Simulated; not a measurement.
`[SiH3]O[SiH](Br)O[SiH3]` + `O[Si]1(Cl)CO1` → `[SiH3]O[Si]1(Cl)CO1` + `O[SiH](Br)O[SiH3]`  (ligand exchange at the Si–O bond)

Calculated with an electronic-structure code (gas phase, PBE0-D4/def2-TZVP geometries, no zero-point term in ΔE). CCSD(T)/CBS adds triple-zeta CCSD(T) − MP2 to the extrapolated MP2 energy (def2 sets, frozen cores). For Br outer-core shells are correlated without core-valence functions, which leaves a few kJ/mol of doubt a bond. Scalar relativity is left out up to krypton. One conformer a species, not always the lowest.

```csv
species,CCSD(T)/def2-TZVPP energy (Eh)
`[SiH3]O[SiH](Br)O[SiH3]`,-3594.57938
`O[Si]1(Cl)CO1`,-938.97947
`[SiH3]O[Si]1(Cl)CO1`,-1229.27259
`O[SiH](Br)O[SiH3]`,-3304.28508
```

**Question.** Work out ΔE.

**Answer.** ΔE = (-1229.27259) + (-3304.28508) − (-3594.57938) − (-938.97947) = 0.00118 Eh = +3.1 kJ/mol. CCSD(T)/CBS gives +2.7 kJ/mol.

Largest T1 diagnostic among the species: 0.012.

In def2-TZVPP, CCSD(T) changes the Hartree–Fock value by +3.3 kJ/mol (the triples alone add +0.4 kJ/mol) and MP2 changes it by +3.4 kJ/mol.

Wall times of runs on species here: CCSD(T)/def2-TZVPP single point (4 runs), 6 s to 5 min each. They ran on 2 to 4 threads of various AMD EPYC and Arm Neoverse processors, plus one NVIDIA H100 GPU for one of the runs. Shared hosts and GPUs; development build.
